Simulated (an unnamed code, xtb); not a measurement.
One start relaxed at several levels (xtb for GFN2-xTB, else the unnamed code in def2-TZVP; the unnamed code runs unrestricted): C4H5Si (intended: SMILES [C]1=C[SiH2]C=C1), all coordinates scaled by 1.25.

```xyz
10

C     -1.4623    -0.9104     0.8619
C     -1.7998     0.4111    -0.0352
Si     0.3231     1.1988    -0.9019
C      1.3777    -0.5918     0.2239
C      0.2270    -1.5038     1.0399
H     -3.0017     0.9638    -0.2555
H      0.7462     2.8515    -0.2487
H      0.3988     1.0837    -2.7236
H      2.6902    -0.9036     0.2576
H      0.5009    -2.5993     1.7814
```
Charge 0, spin multiplicity 2.

Bonds are judged by distance (1.2 times the sum of covalent radii, 1.32 for bridging hydrogen, 1.5 where pieces are held stiffly; atoms across a flat four-ring of two O, N, S or halogen bridges, and doubly bridged s-block atoms, are not joined).

The multiplicity alone is fixed; the levels may sit in different spatial states.

```csv
level,first stationary point,lowering from it (kcal/mol),final structure,point group,C–C bonds (Å),C–Si bonds (Å),C–H bonds (Å),lowest mode (cm⁻¹),"rough cost (core-s, shared machine)"
GFN2-xTB,minimum,0.0,same bonds,Cs,1.307 to 1.440,1.888 to 1.938,1.073 to 1.081,223,-
PBE,minimum,0.0,same bonds,Cs,1.328 to 1.463,1.879 to 1.892,1.089 to 1.093,227,600
B3LYP (VWN5),minimum,0.0,same bonds,Cs,1.320 to 1.466,1.876 to 1.889,1.081 to 1.084,244,600
```

GFN2-xTB: This xTB method has no spin polarisation; the multiplicity only sets the occupations.
PBE, B3LYP (VWN5): At the end point <S²> = 0.76.
